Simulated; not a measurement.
Exchange energies: the exact (Fock) value of the Kohn-Sham orbitals and density-functional approximations, as 100 (|E| - |E exact|)/|E exact|, negative where the magnitude is too small. Species: Mo+ [Kr] 4d5; Cu [Ar] 3d10 4s1; Mn+ [Ar] 3d5 4s1; Am2+ [Rn] 5f7; Te+ [Kr] 4d10 5s2 5p3. All-electron calculation, non-relativistic Kohn-Sham, LDA (Slater exchange, Perdew-Wang correlation), spin-polarised, spherical densities, point nucleus. Program: a radial shooting solver on a logarithmic mesh with Libxc functionals. Every spin shell is full or empty, so the densities are truly spherical. Functionals are evaluated on that one density, not self-consistently.

| functional | Mo+ | Cu | Mn+ | Am2+ | Te+ |
|---|---|---|---|---|---|
| exact (hartree) | -119.612 | -65.4876 | -50.7275 | -454.461 | -168.500 |
| LDA | -5.19 | -5.60 | -6.41 | -3.51 | -4.78 |
| B88 | +0.06 | +0.57 | +0.24 | +0.06 | +0.02 |
| revPBE | -0.25 | +0.30 | 0.00 | -0.26 | -0.29 |
| OPTX | +1.06 | +1.13 | +0.63 | +2.10 | +1.27 |
| SOGGA | -2.40 | -2.27 | -2.79 | -1.68 | -2.25 |
| SCAN | +0.22 | +0.60 | +0.41 | +0.02 | +0.16 |
| MS2 | -0.50 | +0.09 | -0.03 | -0.67 | -0.60 |
| Tao-Mo | -0.74 | -0.10 | -0.26 | -0.82 | -0.82 |

Cost: 5 timed runs behind this needed 0.22 to 0.45 s of wall time each (median 0.28 s), on one thread (processor not recorded).
